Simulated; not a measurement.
Basis-set extrapolation for `C[SiH](C)S[SiH2]Cl` (PBE0-D4/def2-TZVP geometry, frozen core). Multiplicity 1, RHF reference.

```json
{"": "HF", "def2-TZVPP": "-1516.088533", "def2-QZVPP": "-1516.134186"}
{"": "MP2 correlation", "def2-TZVPP": "-0.971040", "def2-QZVPP": "-1.048722"}
{"": "CCSD(T) correlation", "def2-TZVPP": "-1.097347", "def2-QZVPP": "not run"}
```

Energies in hartree. Use E(X) = E(∞) + A·exp(−7.88·√X) for Hartree–Fock and E(X) = E(∞) + B·X^(−2.97) for correlation, with X = 3 and 4, and add CCSD(T) minus MP2 of the smaller set to the MP2 limit.

Q: What is the CCSD(T) energy at the basis-set limit?

A: HF limit: -1516.134186 + (-0.045653) × 0.13774 = -1516.14047. MP2 limit: -1.048722 + (-0.077682) × 0.74074 = -1.10626. Higher-order term: -1.097347 − (-0.971040) = -0.12631. Total: -1517.37304 hartree, 491.4 kJ/mol below CCSD(T)/def2-TZVPP.

Wall-clock times of runs on this molecule (15 atoms): PBE0-D4/def2-TZVPP single point, 12 s; PBE0-D4/def2-TZVP relaxation, 54 s. They ran on one NVIDIA H100 GPU, with 2 threads of AMD EPYC 7R13. The hosts and some GPUs were shared, so the times are rough. The program was a development build.
